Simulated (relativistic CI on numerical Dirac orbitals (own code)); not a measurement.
## Electric-dipole lines of Hs72+

Computed by Dirac-Coulomb-Breit CI, KLI orbitals optimised for each configuration, model QED (radiative potential, 1s self-energy scaled to tabulated hydrogen-like ionisation energies), unscaled Slater integrals (own radial code, finite nucleus).

CI space (outside the closed core [Ar] 3d10): 4s2.4p6, 4s2.4p5.4d, 4s2.4p5.4f, 4s.4p6.4d, 4s.4p6.4f, 4s2.4p5.5s, 4p6.4d.4f, 4s2.4p5.5p, 4s2.4p5.5d, 4s.4p6.5s, 4s2.4p5.5f, 4s2.4p5.5g, 4s.4p6.5p, 4p6.4f.5s, 4s.4p6.5d, 4s2.4p5.6s, 4s2.4p5.6p, 4s.4p6.5f, 4s.4p6.5g, 4s2.4p5.6d, 4s2.4p5.6f, 4p6.4d2, 4p5.4d3, 4p5.4d2.4f, 4p5.4d2.5s, 4p5.4d2.5p, 4p6.4f2, 4p5.4d.4f2, 4p5.4f3, 4p5.4f2.5s, 4p5.4f2.5p, 4p6.4d.5s, 4p5.4d.4f.5s, 4p5.4d.5s2, 4p5.4d.5s.5p. Double excitations out of closed p, d and f shells are left out; levels of such configurations are missing from the list, as are those of other unlisted configurations, and high levels can miss mixing partners. These lack a partner that the ground configuration has and come out too high: 4s2.4p5.5d, 4s2.4p5.5f, 4s2.4p5.5g, 4s2.4p5.6s, 4s2.4p5.6p.

```
λ vac (nm)                  Lower                   Upper   A (s⁻¹)        gf  Branching (%)
   0.50520       4s2.4p6 1S_0 [1]   4s2.4p5.5d 1P°_1 [47]  8.80e+13  1.01e+00           94.4
   0.53414  4s2.4p5.4d 3F°_2 [18]   4s2.4p5.5f 3G_3 [233]  7.93e+13  2.38e+00           92.1
   0.53530   4s2.4p5.4d 3P°_1 [3]    4s2.4p5.5f 3D_2 [56]  4.85e+13  1.04e+00           56.1
   0.53576   4s2.4p5.4d 3D°_2 [5]    4s2.4p5.5f 3F_3 [57]  6.29e+13  1.89e+00           73.2
   0.53613   4s2.4p5.4d 3F°_3 [4]    4s2.4p5.5f 3G_4 [55]  7.85e+13  3.04e+00           91.9
   0.56281  4s2.4p5.4d 3P°_2 [20]   4s2.4p5.5f 3D_3 [239]  6.84e+13  2.27e+00           91.2
   0.56321   4s2.4p5.4d 3F°_4 [6]    4s2.4p5.5f 3G_5 [58]  8.69e+13  4.54e+00           99.6
   0.56351   4s2.4p5.4d 1D°_2 [7]    4s2.4p5.5f 1F_3 [60]  7.18e+13  2.39e+00           81.7
   0.56369  4s2.4p5.4d 3F°_3 [21]   4s2.4p5.5f 3G_4 [241]  8.68e+13  3.72e+00           99.5
   0.56515   4s2.4p5.4d 3D°_3 [8]    4s2.4p5.5f 3F_4 [61]  7.68e+13  3.31e+00           88.4
   0.57421   4s2.4p5.4d 1P°_1 [9]    4s2.4p5.5f 1D_2 [59]  6.85e+13  1.69e+00           80.4
   0.62730   4s2.4p5.4f 3G_3 [26]  4s2.4p5.5g 3H°_4 [383]  1.49e+14  7.93e+00           96.1
   0.62786   4s2.4p5.4f 3D_1 [10]   4s2.4p5.5g 3F°_2 [68]  1.25e+14  3.69e+00           76.2
   0.62916   4s2.4p5.4f 3D_2 [12]   4s2.4p5.5g 3F°_3 [70]  1.15e+14  4.80e+00           71.8
   0.62931   4s2.4p5.4f 3G_4 [11]   4s2.4p5.5g 3H°_5 [69]  1.49e+14  9.72e+00           96.0
   0.62954   4s2.4p5.4f 3F_3 [13]   4s2.4p5.5g 3G°_4 [71]  1.33e+14  7.11e+00           84.8
   0.63007   4s2.4p5.4f 3F_2 [27]  4s2.4p5.5g 3G°_3 [390]  1.42e+14  5.91e+00           90.2
   0.64007   4s2.4p5.4f 3G_5 [14]   4s2.4p5.5g 3H°_6 [72]  1.51e+14  1.21e+01           99.6
   0.64017   4s2.4p5.4f 1F_3 [15]   4s2.4p5.5g 1G°_4 [73]  1.39e+14  7.68e+00           89.0
   0.64110   4s2.4p5.4f 3F_4 [16]   4s2.4p5.5g 3G°_5 [75]  1.42e+14  9.63e+00           92.8
   0.64162   4s2.4p5.4f 1D_2 [17]   4s2.4p5.5g 1F°_3 [74]  1.34e+14  5.81e+00           86.8
   0.68860       4s2.4p6 1S_0 [1]   4s2.4p5.5s 1P°_1 [35]  4.40e+13  9.39e-01           99.9
   0.76913   4s2.4p5.4d 3F°_3 [4]    4s2.4p5.5p 3D_2 [37]  2.45e+13  1.09e+00           69.9
    1.1637       4s2.4p6 1S_0 [1]   4s2.4p5.4d 3D°_1 [19]  3.39e+13  2.07e+00          100.0
    1.2541   4s2.4p5.4d 1D°_2 [7]     4s.4p6.4d 1D_2 [25]  1.41e+13  1.66e+00           40.1
    1.2635   4s2.4p5.4d 3F°_3 [4]     4s.4p6.4d 3D_2 [23]  2.43e+13  2.91e+00           68.1
    1.2642   4s2.4p5.4f 1F_3 [15]    4s.4p6.4f 1F°_3 [33]  1.26e+13  2.12e+00           36.0
    1.2656   4s2.4p5.4d 3D°_3 [8]     4s.4p6.4d 1D_2 [25]  1.09e+13  1.30e+00           31.0
    1.2657   4s2.4p5.4f 3G_5 [14]    4s.4p6.4f 3F°_4 [32]  2.19e+13  4.74e+00           61.6
    1.2657   4s2.4p5.4f 3G_4 [11]    4s.4p6.4f 3F°_3 [31]  2.27e+13  3.81e+00           62.2
    1.2666   4s2.4p5.4d 3F°_4 [6]     4s.4p6.4d 3D_3 [24]  2.18e+13  3.67e+00           63.0
    1.2670   4s2.4p5.4d 3D°_2 [5]     4s.4p6.4d 3D_2 [23]  9.05e+12  1.09e+00           25.4
    1.2690   4s2.4p5.4d 3P°_1 [3]     4s.4p6.4d 3D_1 [22]  1.53e+13  1.11e+00           41.6
    1.2728   4s2.4p5.4f 1D_2 [17]    4s.4p6.4f 1F°_3 [33]  1.13e+13  1.92e+00           32.2
    1.2752   4s2.4p5.4d 3D°_2 [5]     4s.4p6.4d 3D_1 [22]  1.45e+13  1.06e+00           39.5
    1.2812   4s2.4p5.4f 3F_4 [16]    4s.4p6.4f 3F°_4 [32]  9.59e+12  2.12e+00           26.9
    1.2843   4s2.4p5.4d 3D°_3 [8]     4s.4p6.4d 3D_3 [24]  9.52e+12  1.65e+00           27.5
    2.4633      4p6.4d2 3F_2 [50]   4p6.4d.4f 3G°_3 [113]  8.15e+12  5.19e+00            n/a
    2.5414   4s2.4p5.5p 3D_2 [37]   4s2.4p5.5d 3F°_3 [44]  6.05e+12  4.10e+00           51.3
    2.6088   4s2.4p5.4d 3D°_2 [5]    4s2.4p5.4f 3F_3 [13]  1.49e+12  1.07e+00           77.0
    2.6270   4s2.4p5.4d 3F°_3 [4]    4s2.4p5.4f 3G_4 [11]  1.81e+12  1.68e+00           97.3
    2.6710       4s2.4p6 1S_0 [1]    4s2.4p5.4d 1P°_1 [9]  4.95e+12  1.59e+00          100.0
    2.8012  4s2.4p5.5s 3P°_2 [34]    4s2.4p5.5p 3D_3 [39]  4.51e+12  3.71e+00           18.8
    3.2611   4s2.4p5.4d 3F°_4 [6]    4s2.4p5.4f 3G_5 [14]  1.02e+12  1.79e+00          100.0
    3.2750   4s2.4p5.4d 3D°_3 [8]    4s2.4p5.4f 3F_4 [16]  9.25e+11  1.34e+00           87.7
```

Terms are leading LS components. Brackets give the number of a level in order of energy, since labels repeat. The list gives strong lines, with weight on those to low levels, without lines whose two gauges differ by over a factor of 2.5, among the lowest 400 of 2891 levels, so that lines to higher ones, which can be the strongest, are missing. Levels whose partners in the same complex of configurations lie outside the list can be far off, and so can their lines. Rates are taken at the computed energies, electric ones in the length gauge.

At this charge energies of transitions that change n are usually good to better than 1 %, and those within a shell (Δn = 0) to a few per cent.

LS names give the leading component of a level, which can be under half, so a name can repeat, a term be missing and a line seem to break the LS rules.

Run time: the run behind this took 8.5 s of wall time on one thread of AMD EPYC 7R43 (Zen 3). The host was shared with other jobs, which can slow a run.
